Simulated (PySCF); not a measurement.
Intended: C2H4ClFSi2, singlet, at a GFN2-xTB geometry, PySCF with CAMB3LYP/6-31G.

PySCF was given this input:
```python
from pyscf import gto, scf, dft

mol = gto.Mole()
mol.atom = '''
    Si    2.72463963    0.62056895   -0.44896940
    F     3.66818500   -0.68420847   -0.42691372
    C     0.99594891    0.03621826   -0.15173663
    C    -0.13705681   -0.34329960    0.04339198
    Si   -1.87543153   -0.90271986    0.34190479
    Cl   -3.05090306    0.74402263    0.36703423
    H     2.86713811    1.17503190   -1.78642882
    H     3.19207569    1.45132664    0.65000126
    H    -2.29748850   -1.76695078   -0.75690417
    H    -1.95230404   -1.55731539    1.64494559
'''
mol.basis = '6-31g'
mol.verbose = 3
mol.build()

mf = dft.RKS(mol)
mf.xc = 'camb3lyp'
mf.omega = 0
mf.kernel()
```

What the program printed (banner, timings and long lists left out):

```
converged SCF energy = -1253.57272799632
```

Find the mistake and give the fix.

mf.omega = 0 was set on a range-separated functional. The run ends without an error, but with the wrong result: -1253.57273 Eh against -1217.42852 Eh for the correct input (-36.14 Eh). Mend: drop the line.
```diff
 mf.xc = 'camb3lyp'
-mf.omega = 0
 mf.kernel()
```
